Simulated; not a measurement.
Q: All-electron atom: Ra58+ in [Ne] 3s2 3p5.75 3d10 4s2 4f0.25 (fractional occupations, a model configuration). Calculated with a radial shooting solver on a logarithmic mesh with Libxc functionals: Dirac Kohn-Sham, BLYP, spin-unpolarised, spherical densities, finite nucleus; open shells fill j = l - 1/2 first; Fermi nuclear charge, rms radius 5.7211 fm. Some entries of the table are withheld. Estimate them.

orbital  occ.  eigenvalue (eV)  <r> (bohr)
1s1/2       2        -107412.1     0.01457
2s1/2       2        -22504.13         (1)
2p1/2       2        -21830.44     0.04907
2p3/2       4        -18737.45     0.05870
3s1/2       2        -7965.988      0.1542
3p1/2       2        -7667.100      0.1448
3p3/2    3.75        -6929.808      0.1610
3d3/2       4        -6460.789      0.1387
3d5/2       6        -6304.826      0.1435
4s1/2       2        -3947.088         (2)
4p1/2       0        -3816.049      0.2983
4p3/2       0        -3557.662      0.3209
4f5/2    0.25        -3089.437      0.2798
4f7/2       0        -3071.483      0.2826
5s1/2       0        -2365.162      0.5105

A: 
(1) 2s1/2 <r> (bohr): 0.06032
(2) 4s1/2 <r> (bohr): 0.3040

Cost: the run behind this took 0.1 s of wall time on one thread (processor not recorded).
